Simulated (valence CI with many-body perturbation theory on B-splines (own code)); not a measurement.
**E1 line list for Sg⁹⁹⁺**

Computed by relativistic CI+MBPT: five valence electrons over a frozen Dirac-Fock core [He], a basis of 9 s, 9 p, 8 d, 6 f, 3 g, 1 h functions for each j, with the one-electron correlation potential Σ1 (screened to all orders), the two-electron term Σ2, the three-electron term Σ3, Breit, model QED; selected single and double excitations, second order for the rest (own B-spline code, finite nucleus).

The last digits are not significant, and no measured levels were compared; by estimate large intervals hold to a few tenths of a per cent, small ones and those within an open d or f shell to about a per cent. Among the levels kept, up to 1500 cm⁻¹ of a level comes from second order outside the variational space, and about a tenth of that is noise between levels of different J, which matters for small intervals.

Lines 1 to 50 of 263 in falling wavelength, among levels below 2159.0 Ry, chosen from the strongest by gf and those to the six lowest levels. Wavelengths and rates use the calculated energies. Electric multipoles are in the length gauge, E1 and E2 with the static RPA response of the core. Weak lines are less certain than strong ones. Lines between different terms over intervals too small for the method are left out, as are lines whose strength nearly cancels. The highest levels of a list are the least certain.

Levels are named by their leading jj configuration (3d3/2^4 stands for four electrons in 3d with j = 3/2), which in mixed levels can hold well under half, so a name can repeat and another be missing. Letters in brackets count levels of one name in rising energy.

```tsv
λ vac (nm)	Upper	Lower	A (s⁻¹)	log gf	Branch %
10.31	(2s^2 2p1/2^2 4f7/2) J=7/2	(2s^2 2p1/2^2 4d5/2) J=5/2	1.95e+10	-0.60	0.0
5.100	(2s^2 2p1/2^2 4f5/2) J=5/2	(2s^2 2p1/2^2 4d3/2) J=3/2	1.49e+11	-0.46	0.0
4.517	(2s^2 2p1/2^2 4d5/2) J=5/2	(2s^2 2p1/2^2 4p3/2) J=3/2	3.58e+11	-0.18	0.0
2.065	(2s 2p1/2^2 2p3/2^2) J=5/2	(2s^2 2p1/2 2p3/2^2) J=5/2	4.53e+10	-1.76	0.0
2.015	(2s 2p1/2^2 2p3/2^2) J=5/2	(2s^2 2p1/2 2p3/2^2) J=3/2	5.75e+10	-1.68	0.0
1.975	(2s^2 2p1/2 2p3/2 3d5/2) J=3/2 [b]	(2s^2 2p1/2 2p3/2 3p3/2) J=1/2 [b]	4.38e+11	-0.99	0.0
1.974	(2s^2 2p1/2 2p3/2 3d5/2) J=5/2 [a]	(2s^2 2p1/2 2p3/2 3p3/2) J=5/2 [b]	2.20e+11	-1.11	0.0
1.966	(2s^2 2p1/2 2p3/2 3d5/2) J=3/2 [a]	(2s^2 2p1/2 2p3/2 3p3/2) J=3/2 [b]	3.15e+11	-1.14	0.0
1.917	(2s^2 2p1/2 2p3/2 3d5/2) J=5/2 [b]	(2s^2 2p1/2 2p3/2 3p3/2) J=3/2 [b]	4.83e+11	-0.80	0.0
1.898	(2s^2 2p1/2 2p3/2 3d5/2) J=7/2 [b]	(2s^2 2p1/2 2p3/2 3p3/2) J=5/2 [b]	8.87e+11	-0.42	0.0
1.890	(2s^2 2p1/2^2 3d5/2) J=5/2	(2s^2 2p1/2^2 3p3/2) J=3/2	1.13e+12	-0.44	0.0
1.868	(2s^2 2p1/2 2p3/2 3d5/2) J=7/2 [a]	(2s^2 2p1/2 2p3/2 3p3/2) J=5/2 [a]	1.21e+12	-0.30	1.3
1.864	(2s^2 2p1/2 2p3/2 3d5/2) J=9/2	(2s^2 2p1/2 2p3/2 3p3/2) J=7/2	1.17e+12	-0.21	35.8
1.844	(2s 2p1/2^2 2p3/2 3p3/2) J=5/2 [b]	(2s^2 2p1/2 2p3/2 3p3/2) J=3/2 [b]	3.24e+11	-1.00	0.0
1.824	(2s^2 2p1/2 2p3/2 3d5/2) J=5/2 [a]	(2s^2 2p1/2 2p3/2 3p3/2) J=3/2 [a]	8.11e+11	-0.61	0.0
1.823	(2s^2 2p1/2 2p3/2 3d5/2) J=3/2 [a]	(2s^2 2p1/2 2p3/2 3p3/2) J=1/2 [a]	6.88e+11	-0.86	0.0
1.818	(2s 2p1/2^2 2p3/2^2) J=1/2	(2s^2 2p1/2 2p3/2^2) J=1/2	1.44e+11	-1.84	0.0
1.762	(2s^2 2p1/2 2p3/2 3d5/2) J=7/2 [b]	(2s^2 2p1/2 2p3/2 3p3/2) J=7/2	2.81e+11	-0.98	0.0
1.712	(2s^2 2p1/2 2p3/2 3d5/2) J=3/2 [b]	(2s^2 2p1/2 2p3/2 3p3/2) J=3/2 [a]	5.45e+11	-1.02	0.0
1.575	(2s 2p1/2^2 2p3/2^2) J=3/2	(2s^2 2p1/2 2p3/2^2) J=5/2	1.77e+11	-1.58	0.0
1.545	(2s 2p1/2^2 2p3/2^2) J=3/2	(2s^2 2p1/2 2p3/2^2) J=3/2	4.82e+10	-2.16	0.0
1.173	(2s^2 2p1/2^2 4d3/2) J=3/2	(2s^2 2p1/2^2 4p1/2) J=1/2	1.55e+13	0.11	1.7
1.152	(2s^2 2p1/2^2 4p3/2) J=3/2	(2s^2 2p1/2^2 4s) J=1/2	1.84e+13	0.17	9.6
0.5033	(2s 2p1/2^2 2p3/2 3p3/2) J=5/2 [a]	(2s 2p1/2^2 2p3/2 3s) J=3/2 [b]	3.81e+12	-1.06	0.4
0.4946	(2s^2 2p1/2 2p3/2 3d3/2) J=5/2 [b]	(2s^2 2p1/2 2p3/2 3p1/2) J=3/2 [b]	3.00e+13	-0.18	0.3
0.4935	(2s^2 2p1/2 2p3/2 3d3/2) J=3/2 [b]	(2s^2 2p1/2 2p3/2 3p1/2) J=3/2 [b]	2.82e+13	-0.38	0.3
0.4899	(2s^2 2p1/2 2p3/2 3d3/2) J=1/2 [b]	(2s^2 2p1/2 2p3/2 3p1/2) J=3/2 [b]	3.31e+13	-0.62	0.3
0.4842	(2s 2p1/2^2 2p3/2 3d3/2) J=5/2 [a]	(2s 2p1/2^2 2p3/2 3p1/2) J=3/2 [a]	2.39e+13	-0.30	2.8
0.4840	(2s^2 2p1/2 2p3/2 3d5/2) J=5/2 [b]	(2s 2p1/2^2 2p3/2 3s) J=3/2 [b]	1.85e+13	-0.41	0.2
0.4831	(2s 2p1/2^2 2p3/2 3d3/2) J=5/2 [a]	(2s 2p1/2^2 2p3/2 3p1/2) J=5/2	2.75e+13	-0.24	3.2
0.4828	(2s^2 2p1/2^2 3d3/2) J=3/2	(2s^2 2p1/2^2 3p1/2) J=1/2	5.15e+13	-0.14	4.4
0.4828	(2s 2p1/2^2 2p3/2 3d3/2) J=3/2 [b]	(2s 2p1/2^2 2p3/2 3p1/2) J=3/2 [b]	2.25e+13	-0.50	1.3
0.4828	(2s 2p1/2^2 2p3/2 3d3/2) J=3/2 [b]	(2s 2p1/2^2 2p3/2 3p1/2) J=1/2	2.86e+13	-0.40	1.6
0.4826	(2s 2p1/2^2 2p3/2 3p3/2) J=3/2 [a]	(2s 2p1/2^2 2p3/2 3s) J=3/2 [a]	5.47e+13	-0.12	5.9
0.4822	(2s 2p1/2^2 2p3/2 3d3/2) J=5/2 [b]	(2s 2p1/2^2 2p3/2 3p1/2) J=3/2 [b]	5.21e+13	0.04	4.5
0.4820	(2s 2p1/2^2 2p3/2 3d3/2) J=3/2 [a]	(2s 2p1/2^2 2p3/2 3p1/2) J=3/2 [a]	4.14e+13	-0.24	2.5
0.4818	(2s^2 2p1/2 2p3/2 3d3/2) J=5/2 [a]	(2s^2 2p1/2 2p3/2 3p1/2) J=5/2	1.32e+13	-0.56	1.6
0.4814	(2s 2p1/2^2 2p3/2 3d3/2) J=7/2	(2s 2p1/2^2 2p3/2 3p1/2) J=5/2	5.17e+13	0.16	11.5
0.4809	(2s 2p1/2^2 2p3/2 3d3/2) J=3/2 [a]	(2s 2p1/2^2 2p3/2 3p1/2) J=5/2	1.08e+13	-0.83	0.7
0.4806	(2s^2 2p1/2 2p3/2 3d3/2) J=5/2 [a]	(2s^2 2p1/2 2p3/2 3p1/2) J=3/2 [a]	3.86e+13	-0.10	4.7
0.4806	(2s^2 2p1/2 2p3/2 3p3/2) J=1/2 [a]	(2s^2 2p1/2 2p3/2 3s) J=3/2 [b]	1.79e+13	-0.91	18.9
0.4800	(2s^2 2p1/2 2p3/2 3p3/2) J=3/2 [a]	(2s^2 2p1/2 2p3/2 3s) J=3/2 [b]	4.27e+13	-0.23	44.0
0.4799	(2s^2 2p1/2 2p3/2 3d3/2) J=3/2 [a]	(2s^2 2p1/2 2p3/2 3p1/2) J=3/2 [a]	1.86e+13	-0.59	0.6
0.4795	(2s 2p1/2^2 2p3/2 3d3/2) J=1/2 [a]	(2s 2p1/2^2 2p3/2 3p1/2) J=3/2 [a]	5.32e+13	-0.44	6.5
0.4793	(2s^2 2p1/2 2p3/2 3d3/2) J=3/2 [a]	(2s^2 2p1/2 2p3/2 3p1/2) J=1/2	2.90e+13	-0.40	1.0
0.4793	(2s 2p1/2^2 2p3/2 3p3/2) J=5/2 [b]	(2s 2p1/2^2 2p3/2 3s) J=3/2 [b]	4.71e+13	-0.01	1.3
0.4792	(2s^2 2p1/2 2p3/2 3d3/2) J=7/2	(2s^2 2p1/2 2p3/2 3p1/2) J=5/2	5.23e+13	0.16	13.9
0.4789	(2s 2p1/2^2 2p3/2 3d3/2) J=1/2 [b]	(2s 2p1/2^2 2p3/2 3p1/2) J=1/2	4.66e+13	-0.49	2.4
0.4786	(2s^2 2p1/2 2p3/2 3p3/2) J=1/2 [a]	(2s^2 2p1/2 2p3/2 3s) J=1/2	4.50e+13	-0.51	47.5
0.4781	(2s^2 2p1/2 2p3/2 3p3/2) J=3/2 [a]	(2s^2 2p1/2 2p3/2 3s) J=1/2	1.53e+13	-0.68	15.8
```

Time and hardware: the calculation behind this took 2.8 min on one thread of Intel Xeon Platinum 8581C (Emerald Rapids). The host was shared, so the time is rough.
